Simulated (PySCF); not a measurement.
Ligand exchange on a metal centre used in film growth or etching (Zn N(CH3)2-Br). All species are isolated molecules in the gas phase. One relaxed conformer stands for each flexible species; it need not be the lowest.

The numbers are results of PBE-D3(BJ)/def2-TZVP // TPSS-D3(BJ)/def2-SVP (PySCF), not measurements. All candidates: neutral, multiplicity 1. 

```json
{
 "LUMO": "-1.89 eV",
 "HOMO": "-4.91 eV",
 "HOMO–LUMO gap": "3.02 eV"
}
```

Which member has these values?
(A) [Zn(N(CH3)2)2]
(B) [Zn(N(CH3)2)(Br)]
(C) [Zn(Br)2]

B, [Zn(N(CH3)2)(Br)]. The others give [Zn(N(CH3)2)2]: -1.10 eV, -4.50 eV, 3.40 eV; [Zn(Br)2]: -2.74 eV, -7.31 eV, 4.58 eV
